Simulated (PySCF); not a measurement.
C5H11N2, charge -1, singlet, geometry from GFN2-xTB (a state made from the parent by changing its charge) (in this run its highest filled SCF level lies above zero, so its values depend strongly on the basis, on diffuse functions most of all), with bond 10-1 at 1.6 times its length. Base run: SVWN5/3-21G in PySCF.

Here is a job for PySCF.
```python
from pyscf import gto, scf, dft

mol = gto.M(
    atom='''
C     2.54633656    0.34613736    0.04126230
C     1.01659727    0.59806744   -0.13674803
N     0.45094667    1.49651782   -0.70529373
N     0.36602343   -0.57276357    0.63718732
C    -1.03838185   -0.79589937    0.39669959
C    -1.80856950    0.44788034    0.83386891
C    -1.35572873   -1.09781319   -1.08108936
H     2.78656341    0.17722451    1.09263820
H     2.86783606   -0.52840364   -0.53383155
H     3.42633163    1.73844066   -0.53235008
H     0.89088290   -1.42013345    0.42737675
H    -1.36062988   -1.67035360    1.00641352
H    -1.35494912    1.27273857    0.27573907
H    -1.67252320    0.62004679    1.89963496
H    -2.87248598    0.35556613    0.61307309
H    -2.42631140   -1.23372109   -1.23984936
H    -1.00079041   -0.24767044   -1.65952531
H    -0.83423889   -1.99813603   -1.41163928
''',
    basis='3-21g',
    charge=-1,
    verbose=4,
)

mf = dft.RKS(mol)
mf.xc = 'lda,vwn'
mf.kernel()
```

Each row names what was changed in the base input (with any setting that the change needs).

```tsv
change	ΔE vs base (mEh)	SCF cycles	outcome
base	0.000	14	converged
DIIS = EDIIS	-	50	not converged
init_guess = huckel	0.000	19	converged
init_guess = 1e	0.000	27	converged
conv_tol = 1e-7	0.000	12	converged
solver = newton	0.000	-	converged
init_guess = sap	0.000	18	converged
diis = off (with mf.max_cycle = 100)	-	100	not converged
conv_tol_grad = 1e-3	0.000	14	converged
diis = off; damp = 0.3 (with mf.diis_start_cycle = 200; with mf.max_cycle = 150)	-	150	not converged
diis_space = 4	0.000	27	converged
init_guess = vsap	0.000	17	converged
conv_tol = 1e-11	0.000	17	converged
```
